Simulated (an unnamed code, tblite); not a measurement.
Cost and result up the ladder for Mg₈O₈ (started as a model of: 2x2x4 MgO rock-salt block) (16 atoms). Total charge 0; singlet. Geometry: r2SCAN-D4/def2-SVP.

Cartesian coordinates in Å:
```
Mg -2.011 0.773 2.318
O -0.780 1.332 0.940
Mg 0.490 1.613 -0.494
O 1.775 1.943 -1.942
O -2.996 -0.495 1.215
Mg -1.734 -0.139 -0.247
O -0.524 0.213 -1.717
Mg 0.891 0.555 -2.985
O -0.841 -0.570 3.109
Mg 0.460 -0.215 1.682
O 1.776 0.134 0.306
Mg 2.867 0.487 -1.248
Mg -1.747 -1.815 1.916
O -0.472 -1.680 0.471
Mg 0.783 -1.260 -0.941
O 2.063 -0.878 -2.381
```

The unnamed code on 4 threads of Arm Neoverse V2 on a shared host; xTB runs through tblite. Times are rough, summed over both states, and most runs start from the orbitals of an earlier one. PBE0-D4/def2-SVP serves as the yardstick here, not as an exact answer. The other state is a doublet.

The xTB rows come from tblite. HOMO above LUMO, or a gap near zero within one spin, warns that the state may not be the lowest or that an electron is smeared out.

Raw xTB energies of ions are shifted by several eV.

| level | functions | wall time | vertical IE (eV) | difference from PBE0-D4/def2-SVP (eV) | remarks |
| --- | --- | --- | --- | --- | --- |
| GFN1-xTB | 64 | – | 13.60 | 6.06 | – |
| GFN2-xTB | 104 | – | 14.23 | 6.69 | – |
| PBE-D4/def2-SVP | 256 | 33 s | 6.87 | -0.67 | gap within one spin near zero (+1 doublet) |
| PBE0-D4/def2-SVP (with forces) | 256 | 60 s | 7.54 | 0.00 | – |
